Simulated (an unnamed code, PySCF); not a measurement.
Breaking the C2–H6 bond in CH6Sn (SMILES [CH3][SnH3]) (multiplicity 1 held, fragments rigid). Energies count from the point at 1.089 Å.
Geometry at that point (charge 0, multiplicity 1):
```xyz
8

Sn    -0.3009     0.0325    -0.0063
C      1.8445    -0.1990     0.0387
H     -0.9763    -0.9758    -1.2170
H     -0.7100     1.6612    -0.3500
H     -0.9713    -0.3988     1.5112
H      2.0994    -1.2346     0.2573
H      2.2688     0.4430     0.8088
H      2.2656     0.0760    -0.9269
```

Restricted levels (R-, RO-) in cc, def2 and unpolarised 6-31G sets keep to the state of the molecule at rest. Unrestricted levels (U-) break spin symmetry where that is lower. Active spaces are followed from a long bond inwards. Left out are points that failed, MP2 points that dive below the minimum, coupled-cluster points behind a jump of the amplitudes or a sharp parting from full CI or MRCI, small-basis points behind a change of solution, and semi-empirical points at long bonds. Of the coupled-cluster curves, these end over 12 kcal/mol above U-CCSD(T), on another limit or by the restricted method's failure: R-CCSD/def2-TZVPP. Levels need not reach the same state.

Cores are frozen in the correlated methods. Filled d and f shells under p-block atoms count as core. Rows in LANL2DZ carry no dispersion term and start afresh at each structure. LANL2DZ brings its own core potentials from Na on.

Run with the unnamed code (Gaussian basis) for Hartree–Fock, density functionals and correlated methods; PySCF for LANL2DZ rows. Values without a source in brackets are computed. In def2 rows elements past Kr take small-core potentials, without spin–orbit coupling.

Energies in kcal/mol.

```tsv
R (Å)	R-PBE/def2-TZVPP	R-BP86/LANL2DZ	R-wB97X-V/def2-TZVPP	U-MP2/def2-TZVPP	R-CCSD/def2-TZVPP	FIC-MRCISD+Q on CASSCF(2,2)/def2-TZVPP
0.871	30.0	32.8	29.5	28.9	28.9	29.1
0.980	6.3	7.3	5.9	5.6	5.7	5.8
1.089	0.0	0.0	0.0	0.0	0.0	0.0
1.198	3.1	2.7	3.7	4.0	3.8	3.7
1.306	11.2	10.5	12.5	13.0	12.5	12.3
1.470	27.3	26.5	29.9	30.6	29.5	28.9
1.633	44.3	?	48.6	49.3	47.2	46.1
1.905	70.3	?	77.9	88.7	73.5	71.2
2.177	91.4	92.0	102.8	104.5	93.8	89.5
2.504	110.4	111.6	126.8	111.5	110.3	103.1
2.940	127.3	left out	150.7	114.5	122.2	111.1
3.484	139.4	left out	171.3	115.4	128.1	114.1
```

**Question.** Complete the blanks.

**Answer.** 
- 1.633, R-BP86/LANL2DZ: 43.7
- 1.905, R-BP86/LANL2DZ: 70.2

Doubts at one or more of the structures used: a restricted determinant that unrestricted orbitals would lower (R-PBE/def2-TZVPP, R-wB97X-V/def2-TZVPP, R-CCSD/def2-TZVPP); a spin-contaminated determinant (U-MP2/def2-TZVPP); other coupled-cluster roots lie near (R-CCSD/def2-TZVPP); T1 above 0.05 (R-CCSD/def2-TZVPP).

The unnamed code is a first-principles code.
